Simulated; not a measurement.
Program: an electronic-structure code. Geometries: PBE0-D4/def2-TZVP. ΔE: electronic, gas phase. CCSD(T)/CBS adds triple-zeta CCSD(T) − MP2 to the extrapolated MP2 energy (def2 sets, frozen cores). This one scheme is used for every species. Functionals use def2-TZVPP. B3LYP here is the variant with VWN-RPA as its local correlation; programs differ in this. def2 core potentials past Kr. For Sn outer-core shells are correlated without core-valence functions, which leaves a few kJ/mol of doubt a bond. One conformer a species, not always the lowest.

Consider the formal exchange of groups at the Sn–C bond: `OC(O)=[CH][SnH3]` + `CF` → `[CH3][SnH3]` + `OC(O)=CF`.

Q: Is it downhill or uphill in electronic energy at CCSD(T)/CBS, and by how much? (Best estimate.)

A: the program gave: Uphill: ΔE = +22.0 kJ/mol.

Q: What do these levels give: PBE-D4, r2SCAN-D4, B3LYP-D4, ωB97M-V, r2SCAN, B3LYP, MP2/def2-TZVPP, CCSD/def2-TZVPP, HF/def2-QZVPP, MP2/def2-QZVPP, HF/CBS(def2), MP2/CBS(def2)? (Best estimate.)

A: The calculation gave: PBE-D4 14.9, r2SCAN-D4 16.8, B3LYP-D4 16.9, ωB97M-V 16.7, r2SCAN 15.9, B3LYP 12.2, MP2/def2-TZVPP 27.0, CCSD/def2-TZVPP 19.9, HF/def2-QZVPP 20.4, MP2/def2-QZVPP 27.4, HF/CBS(def2) 20.4, MP2/CBS(def2) 27.7 kJ/mol.

Largest T1 diagnostic among the species: 0.013.

The D4 term adds +4.7 kJ/mol with B3LYP and +2.7 kJ/mol with PBE0; it sums over pairs of atoms, weighted by their polarisabilities, and B3LYP, whose exchange is more repulsive, gets the larger term.

Wall times of runs on species here (5 to 11 atoms): PBE-D4/def2-TZVPP single point (4 runs), 0.7 to 2.2 s each on 2 to 4 threads; r2SCAN-D4/def2-TZVPP single point (4 runs), 1.4 to 4.2 s each on 2 to 4 threads; CCSD(T)/def2-QZVPP single point, 16 s on 2 threads; CCSD(T)/def2-TZVPP single point (4 runs), 1.5 s to 4.1 min each on 2 to 4 threads. They ran on Arm Neoverse V2 or Intel Xeon Platinum 8581C (where recorded). Some hosts were shared, and the program was a development build.
